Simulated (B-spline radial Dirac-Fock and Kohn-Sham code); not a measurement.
Binding energies of Ra¹²⁺

System: the Ra¹²⁺ ion in the configuration [Xe] 4f14 5d8; nuclear rms radius 5.7211 fm (A = 226).

These are calculated numbers from a radial finite-basis atomic code; the model is Dirac-Fock ΔSCF + Breit + QED. Electron correlation is not included. Energies are counted from the vacuum level. Subshells whose hole state is unreliable or did not converge are left out.

All terms are in eV, carry their sign (relaxation lowers the binding energy) and add up to the binding energy; ⟨r⟩ is the mean radius of the orbital in the initial state.

```tsv
subshell	−ε (Koopmans)	relaxation	Gaunt	retardation	QED	binding energy	⟨r⟩ (bohr)
1s	104840.0	-94.55	-454.71	43.52	-218.75	104115.5	0.015
2s	19582.5	-54.40	-53.92	4.10	-35.17	19443.1	0.060
2p1/2	18833.1	-59.87	-91.47	9.06	-2.04	18688.8	0.049
2p3/2	15753.6	-54.63	-59.28	13.75	-4.36	15649.1	0.059
3s	5077.8	-28.29	-10.43	0.77	-8.28	5031.5	0.157
3p1/2	4739.2	-29.74	-17.86	1.48	-0.72	4692.4	0.148
3p3/2	4030.2	-26.88	-11.14	2.73	-1.15	3993.8	0.165
4s	1429.1	-10.09	-2.34	0.17	-2.16	1414.7	0.343
4p1/2	1277.8	-10.18	-4.08	0.33	-0.15	1263.7	0.343
4p3/2	1094.7	-8.71	-2.30	0.64	-0.26	1084.1	0.377
4f5/2	495.0	-8.97	0.10	-0.08	0.14	486.2	0.382
4f7/2	486.5	-8.74	0.35	-0.07	0.11	478.2	0.388
5s	450.4	-1.81	-0.52	0.04	-0.52	447.6	0.729
5p1/2	390.5	-1.68	-0.86	0.06	-0.02	388.0	0.760
5p3/2	348.6	-1.32	-0.46	0.14	-0.05	346.9	0.828
5d	254.8	-0.98	-0.11	0.02	0.03	253.7	0.942
```

For the deepest level, K (1s), the Breit terms make up -0.395 % of the binding energy, QED -0.210 % and orbital relaxation -0.091 %.

Going to the tabulated ground configuration of the next ion removes an electron from O4,5 (5d), computed at 253.7 eV. NIST lists 250 ± 3 eV as the ionisation energy of this species (theoretical), -3.75 eV from the computed value. Where a p, d or f shell is open in either ion the computed value averages over both j values and all terms, while the table refers to the lowest levels; that difference holds spin-orbit splitting (largest in heavy or highly charged ions), term energies where several electrons share open shells, and correlation, and it can reach 10 % or more.
